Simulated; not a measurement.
The nickel ion Ni+, 27 electrons, occupied as [Ne] 3s1.5 3p6 3d9 4f0.5 (fractional occupations, a model configuration).

Method: scalar-relativistic Kohn-Sham, LDA (Slater exchange, Perdew-Wang correlation), spin-polarised, spherical densities, finite nucleus; open shells are filled with parallel spins first; Fermi nuclear charge, rms radius 3.7757 fm; computed with a radial shooting solver on a logarithmic mesh with Libxc functionals.

Energy parts (eV):
part                      energy
total                 -41244.608
kinetic                41798.021
electron-nucleus      -98803.575
Hartree                17406.934
exchange-correlation   -1645.988

Orbitals (lengths in bohr, moments of r in powers of bohr; r(max) is where P^2 peaks):
[
 {"orbital": "1s up", "occ.": "1", "eigenvalue (eV)": "-8207.666", "r(max)": "0.03546"},
 {"orbital": "1s down", "occ.": "1", "eigenvalue (eV)": "-8207.286", "r(max)": "0.03546"},
 {"orbital": "2s up", "occ.": "1", "eigenvalue (eV)": "-990.3545", "r(max)": "0.2049"},
 {"orbital": "2s down", "occ.": "1", "eigenvalue (eV)": "-989.4207", "r(max)": "0.2049"},
 {"orbital": "2p up", "occ.": "3", "eigenvalue (eV)": "-854.8301", "r(max)": "0.1647"},
 {"orbital": "2p down", "occ.": "3", "eigenvalue (eV)": "-854.0414", "r(max)": "0.1647"},
 {"orbital": "3s up", "occ.": "1", "eigenvalue (eV)": "-121.7521", "r(max)": "0.6402"},
 {"orbital": "3s down", "occ.": "0.5", "eigenvalue (eV)": "-119.8740", "r(max)": "0.6407"},
 {"orbital": "3p up", "occ.": "3", "eigenvalue (eV)": "-82.5467", "r(max)": "0.6470"},
 {"orbital": "3p down", "occ.": "3", "eigenvalue (eV)": "-80.7534", "r(max)": "0.6478"},
 {"orbital": "3d up", "occ.": "5", "eigenvalue (eV)": "-20.3438", "r(max)": "0.6288"},
 {"orbital": "3d down", "occ.": "4", "eigenvalue (eV)": "-18.8649", "r(max)": "0.6324"},
 {"orbital": "4f up", "occ.": "0.5", "eigenvalue (eV)": "-2.0662", "r(max)": "9.813"},
 {"orbital": "4f down", "occ.": "0", "eigenvalue (eV)": "-1.8840", "r(max)": "10.11"}
]

The highest occupied level is 4f up at -2.066 eV. The electron density at the nucleus is 1.96e+04 e/bohr^3 (large components only). The density falls to 0.001 e/bohr^3 at r = 3.15 bohr. Spin moment in Bohr magnetons: 2.

Cost: the run behind this took 0.13 s of wall time on one thread (processor not recorded).
